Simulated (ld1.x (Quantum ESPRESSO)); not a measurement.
Scattering properties, TM potential for Se (Z = 34)

```json
{"Element": "selenium (Se)", "Generator": "ld1.x (Quantum ESPRESSO) 7.5", "Type": "norm-conserving Troullier–Martins (Kleinman–Bylander form)", "Functional": "PBE", "Relativity": "non-relativistic", "Frozen core": "[Ne] 3s2", "Valence charge": "22", "Reference configuration": "3p6 3d10 4s2 4p4", "Partial waves": "4s (bound): rc 1.45 bohr; 3p (bound): rc 0.60 bohr; 3d (bound): rc 0.60 bohr", "Local potential": "all-electron potential smoothed inside 1.30 bohr (lloc = -1)", "Core correction": "none"}
```

Occupied shells without a wave of their own: 4p. They enter only through the test configuration that unscreens the potential.

The phase is arctan(r·u′/u) with u = r·R(r), unwrapped; energies in Ry, scanned from -13 to 5 Ry. A pole is an energy at which the radial function vanishes at the test radius. The pseudo phase is shifted by a multiple of π to meet the all-electron one at the reference energy, and phase errors are pseudo minus all-electron; the curves can meet again beyond the range given. Levels narrower than the energy grid can be missing from the lists of poles.

For each channel, where are the poles, and over which energies does the pseudopotential scatter like the atom?

```tsv
channel	radius (bohr)	reference energy (Ry)	poles, all-electron	poles, pseudo	unbroken range about the reference energy with phases within 0.05 rad	phase error 1 Ry above the reference energy (rad)
s	1.60	-1.23	4.85	-0.34	below -0.6	-2.721
p	1.60	-11.13	-11.05	-11.05	below -1.4	+0.000
d	1.60	-4.00	-3.80	-3.80	below 1.2	+0.002
```

A Bessel basis up to 400 Ry misses an occupied level by 0.04 Ry, so cutoffs were not judged. Note: ghost state, extra bound levels that the all-electron valence spectrum of the same l lacks: s at -4.4 eV (other channels not judged). The potential misses its own reference levels by up to 0.6 eV.

Phases in the s channel:

```
E (Ry)  all-electron  pseudo
-13.00         1.381   1.371
-12.52         1.375   1.367
-12.04         1.369   1.361
-11.56         1.362   1.355
-11.08         1.356   1.349
-10.60         1.349   1.342
-10.12         1.341   1.334
 -9.64         1.333   1.326
 -9.16         1.324   1.317
 -8.68         1.314   1.307
 -8.20         1.302   1.295
 -7.72         1.290   1.282
 -7.24         1.275   1.267
 -6.76         1.258   1.250
 -6.28         1.239   1.230
 -5.80         1.216   1.206
 -5.32         1.188   1.177
 -4.84         1.153   1.141
 -4.36         1.109   1.096
 -3.88         1.052   1.038
 -3.40         0.975   0.960
 -2.92         0.867   0.850
 -2.44         0.706   0.690
 -1.96         0.460   0.448
 -1.48         0.099   0.096
 -1.00        -0.331  -0.335
 -0.52        -0.703  -0.801
 -0.04        -0.960  -3.951
  0.44        -1.129  -4.197
  0.92        -1.242  -4.331
  1.40        -1.323  -4.422
  1.88        -1.383  -4.489
  2.36        -1.429  -4.540
  2.84        -1.467  -4.580
  3.32        -1.498  -4.613
  3.80        -1.524  -4.641
  4.28        -1.547  -4.665
  4.76        -1.567  -4.686
```

Time and hardware: the calculation behind this took 4.1 s (wall time) on one thread (processor not recorded).
